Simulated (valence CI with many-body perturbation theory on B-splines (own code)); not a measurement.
Values are calculated unless marked as measured or tabulated.
# Hyperfine factors and g values of Ts¹¹⁺

Method: configuration interaction combined with many-body perturbation theory (CI+MBPT): six valence electrons over a frozen Dirac-Fock core [Rn] 5f14, radial functions for each j: 7 s, 7 p, 8 d, 6 f, 4 g, 1 h, with the one-electron correlation potential Σ1 (screened to all orders), the two-electron term Σ2, the three-electron term Σ3, Breit, model QED; selected single and double excitations, second order for the rest, scaled by the run's own slope (own B-spline code, finite nucleus).

No measured spectrum was set against this ion. As an estimate, terms of the open shell hold to 2 to 4 % of their energy, and close levels can change places. Core correlation moves these levels by up to 4400 cm⁻¹, and in measured spectra 5 to 20 % of such shifts remained as error; rates that hang on mixing are uncertain with them. Not all symmetries were solved, so the list stops early. Among the levels kept, up to 780 cm⁻¹ of a level comes from second order outside the variational space, and about a tenth of that is noise between levels of different J, which matters for small intervals. Only levels of the ground parity were solved; by the run's estimate the other parity begins above the list, which can be wrong where configurations are misplaced. The start configuration was taken from a lighter ion of the sequence.

A/g_I is the dipole constant over the nuclear g factor μ/I (μ in nuclear magnetons, uniformly magnetised nucleus), B/Q the quadrupole constant per barn. Both hold the static response of the core; the bare values leave it out. Large factors of s and p1/2 electrons are usually good to 5 to 10 %; those of open d and f shells near neutrality can be off by tens of per cent, and small factors of p3/2, d and f electrons come from cancelling terms and can be off by a factor of two or in sign, in half-filled shells by more. B is blank for J = 1/2, where it vanishes, and for nearly pure S terms. Energies count from the lowest level. Levels with J = 0 are left out.

Levels are named by their leading jj configuration (3d3/2^4 stands for four electrons in 3d with j = 3/2), which in mixed levels can hold well under half, so a name can repeat and another be missing.

```json
{"Level": "(6d3/2^4 6d5/2^2) J=4", "E (cm⁻¹)": "0.0", "g": "1.266", "A/g_I (MHz)": "-1900", "A/g_I bare": "2480", "B/Q (MHz/b)": "5390", "B/Q bare": "4180"}
{"Level": "(6d3/2^4 6d5/2^2) J=2", "E (cm⁻¹)": "7670", "g": "1.283", "A/g_I (MHz)": "-2540", "A/g_I bare": "2110", "B/Q (MHz/b)": "-2980", "B/Q bare": "-2200"}
{"Level": "(6d3/2^3 6d5/2^3) J=3", "E (cm⁻¹)": "51436", "g": "1.375", "A/g_I (MHz)": "-3090", "A/g_I bare": "1460", "B/Q (MHz/b)": "-607", "B/Q bare": "-643"}
{"Level": "(6d3/2^3 6d5/2^3) J=4", "E (cm⁻¹)": "54573", "g": "1.179", "A/g_I (MHz)": "41.3", "A/g_I bare": "2670", "B/Q (MHz/b)": "5770", "B/Q bare": "5190"}
```

Cost: the calculation behind this took 43 min of wall time on one thread of Intel Xeon at 2.3 GHz. The host was shared with other jobs.
